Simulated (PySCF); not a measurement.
Species: C3H4FNSe.
Numbering: `[N:1]#[C:2][C@@H:3]([SeH:4])[CH2:5][F:6]` (hydrogens: H7 on C3; H8 on Se4; H9, H10 on C5)

The calculation used PBE0-D3(BJ)/def2-SVP geometry optimisation, gas phase (PySCF 2.14.0).

**Question.** Give the optimised bond lengths and angles.

**Answer.** 
```tsv
bond	length (bohr)
N1≡C2	2.187
C2–C3	2.746
C3–Se4	3.721
C3–C5	2.877
C5–F6	2.579
C3–H7	2.083
Se4–H8	2.781
C5–H9	2.084
C5–H10	2.082
```

A selection of angles:
```tsv
angle	degrees
N1–C2–C3	178.5
C2–C3–Se4	111.0
C2–C3–C5	112.9
C2–C3–H7	108.3
Se4–C3–C5	110.8
Se4–C3–H7	104.1
C5–C3–H7	109.3
C3–Se4–H8	93.8
C3–C5–F6	109.7
C3–C5–H9	110.3
C3–C5–H10	109.0
F6–C5–H9	109.2
F6–C5–H10	109.7
H9–C5–H10	109.0
```

Dihedral angles: C2–C3–C5–F6 59° (synclinal); H8–Se4–C3–C2 55° (synclinal).

The 2 C–C bonds span 1.453 Å (C2–C3, drawn single) to 1.523 Å (C3–C5, drawn single), a spread of 0.070 Å.

Point group: C1 (no symmetry element, even within 0.4 Å). Not checked by PBE0-D3(BJ)/def2-SVP frequencies. The numbers are those of one conformer (C2–C3–Se4–H 55°, C2–C3–C5–F6 59°).

The run took about 40 s of CPU time (one thread, shared machine). These figures are those of the optimisation.
